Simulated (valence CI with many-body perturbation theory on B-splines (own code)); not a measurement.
Energy levels of Fl⁴⁰⁺

Computed by relativistic CI+MBPT: six valence electrons over a frozen Dirac-Fock core [Xe] 4f14, radial functions for each j: 7 s, 7 p, 8 d, 6 f, 4 g, 1 h, with the one-electron correlation potential Σ1 (screened to all orders), the two-electron term Σ2, the three-electron term Σ3, Breit, model QED; selected single and double excitations, second order for the rest, scaled by the run's own slope (own B-spline code, finite nucleus).

No measured spectrum was set against this ion. As an estimate, large intervals hold to a few tenths of a per cent, small ones and those within an open d or f shell to about a per cent. Among the levels kept, up to 560 cm⁻¹ of a level comes from second order outside the variational space, and about a tenth of that is noise between levels of different J, which matters for small intervals. The list stops below the first excitations out of the core. Only levels of the ground parity were solved; by the run's estimate the other parity begins above the list, which can be wrong where configurations are misplaced. The start configuration was taken from a lighter ion of the sequence.

Levels 1 to 33 of 33, with energies above the lowest level, (5d3/2^4 5d5/2^2) J=4. "Leading %" is the weight of the configuration and term that name the level; weights of strongly mixed levels are sums over their largest components and can fall short, and the name can then belong to a minority configuration. In the jj column 3d3/2^4 stands for four electrons in 3d with j = 3/2.

```
No.  Configuration  Term  J  E (eV)  Leading %              Leading jj      g
  1            5d⁶    ³F  4    0.00         42  5d3/2^4 5d5/2^2 (99 %)  1.220
  2            5d⁶    ³P  2    2.44         36  5d3/2^4 5d5/2^2 (99 %)  1.234
  3            5d⁶    ³P  0    8.84         59  5d3/2^4 5d5/2^2 (98 %)       
  4            5d⁶    ⁵D  3   40.85         55  5d3/2^3 5d5/2^3 (99 %)  1.321
  5            5d⁶    ⁵D  4   41.17         46  5d3/2^3 5d5/2^3 (99 %)  1.192
  6            5d⁶    ⁵D  1   42.42         41  5d3/2^3 5d5/2^3 (99 %)  1.219
  7            5d⁶    ³G  5   44.05         62  5d3/2^3 5d5/2^3 (99 %)  1.133
  8            5d⁶    ³H  6   44.41         63  5d3/2^3 5d5/2^3 (99 %)  1.101
  9            5d⁶    ³F  2   46.10         46  5d3/2^3 5d5/2^3 (99 %)  1.009
 10            5d⁶    ³D  3   46.68         33  5d3/2^3 5d5/2^3 (99 %)  1.070
 11            5d⁶    ³P  0   48.90         54  5d3/2^3 5d5/2^3 (97 %)       
 12            5d⁶    ³P  1   50.82         73  5d3/2^3 5d5/2^3 (99 %)  1.287
 13            5d⁶    ¹G  4   51.42         49  5d3/2^3 5d5/2^3 (99 %)  1.056
 14            5d⁶    ¹D  2   51.53         29  5d3/2^3 5d5/2^3 (97 %)  1.125
 15            5d⁶    ³F  3   51.57         58  5d3/2^3 5d5/2^3 (99 %)  1.061
 16            5d⁶    ⁵D  2   83.66         66  5d3/2^2 5d5/2^4 (99 %)  1.426
 17            5d⁶    ⁵D  0   84.44         66  5d3/2^2 5d5/2^4 (99 %)       
 18            5d⁶    ³H  4   85.87         42  5d3/2^2 5d5/2^4 (99 %)  1.111
 19            5d⁶    ⁵D  3   86.40         36  5d3/2^2 5d5/2^4 (98 %)  1.205
 20            5d⁶    ³H  5   87.49         62  5d3/2^2 5d5/2^4 (99 %)  1.092
 21            5d⁶    ¹I  6   88.87         63  5d3/2^2 5d5/2^4 (99 %)  1.057
 22            5d⁶    ³F  3   89.38         43  5d3/2^2 5d5/2^4 (99 %)  0.997
 23            5d⁶    ³D  1   89.38         51  5d3/2^2 5d5/2^4 (98 %)  0.982
 24            5d⁶    ¹G  4   90.78         47  5d3/2^2 5d5/2^4 (99 %)  1.043
 25            5d⁶    ³F  2   90.97         35  5d3/2^2 5d5/2^4 (99 %)  1.053
 26            5d⁶    ³F  2   94.83         62  5d3/2^2 5d5/2^4 (99 %)  0.917
 27            5d⁶    ³F  4   96.41         61  5d3/2^2 5d5/2^4 (99 %)  1.160
 28            5d⁶    ¹D  2  101.35         71  5d3/2^2 5d5/2^4 (98 %)  1.036
 29            5d⁶    ¹S  0  107.14         76  5d3/2^2 5d5/2^4 (98 %)       
 30            5d⁶    ³P  1  129.00         57    5d3/2 5d5/2^5 (99 %)  1.497
 31            5d⁶    ¹G  4  133.35         33    5d3/2 5d5/2^5 (99 %)  1.038
 32            5d⁶    ³P  2  134.78         26    5d3/2 5d5/2^5 (98 %)  1.167
 33            5d⁶    ³F  3  135.47         36    5d3/2 5d5/2^5 (99 %)  1.071
```

The ionisation energy to 5d⁵ ²D5/2 of the next ion comes out as 1483.2 eV. All 33 levels together are meant to be complete up to 135.88 eV.

The run behind this took 39 min of wall time on one thread of Intel Xeon at 2.3 GHz. The host was shared with other jobs, which can slow a run.
